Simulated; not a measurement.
`N[SiH]1NC[SiH2]1` → `C=N[SiH](N)[SiH3]`  (isomerisation)

Program: an electronic-structure code. Geometries: PBE0-D4/def2-TZVP. ΔE: electronic, gas phase. CBS: MP2 limit from def2 TZ/QZ plus the TZ coupled-cluster correction, frozen cores. Functionals use def2-TZVPP. Each species was taken in one conformer, which may not be the lowest.

```
             level  ΔE (kJ/mol)
            PBE-D4         52.1
           PBE0-D4         60.0
           ωB97X-V         49.9
            r2SCAN         48.5
    MP2/def2-TZVPP         50.7
SCS-MP2/def2-TZVPP         38.3
     HF/def2-QZVPP         12.9
    CCSD/CBS(def2)         45.5
```

Question: What does CCSD(T)/CBS give? (Estimate.)

Answer: Computed: +46.0 kJ/mol. The listed levels differ from it by 6.1, 14.0, 3.9, 2.5, 4.7, -7.7, -33.1, -0.5 kJ/mol.

Largest T1 diagnostic among the species: 0.013.

From PBE to PBE0 (25 % exact exchange), in def2-TZVPP and without D4, ΔE moves by +8.4 kJ/mol. In def2-TZVPP, CCSD(T) changes the Hartree–Fock value by +26.7 kJ/mol (the triples alone add +0.4 kJ/mol) and MP2 changes it by +38.2 kJ/mol.

CCSD(T)/CBS has its own doubt, a few kJ/mol and more with outer-core shells, so smaller differences from it don't rank the levels.

Wall times of runs on species here (13 atoms): PBE-D4/def2-TZVPP single point (2 runs), 2.7 to 3.2 s each; CCSD(T)/def2-TZVPP single point (2 runs), 3.1 to 4.3 min each. They ran on 4 threads of Arm Neoverse V1 or Arm Neoverse V2. The hosts were shared, and the program was a development build.
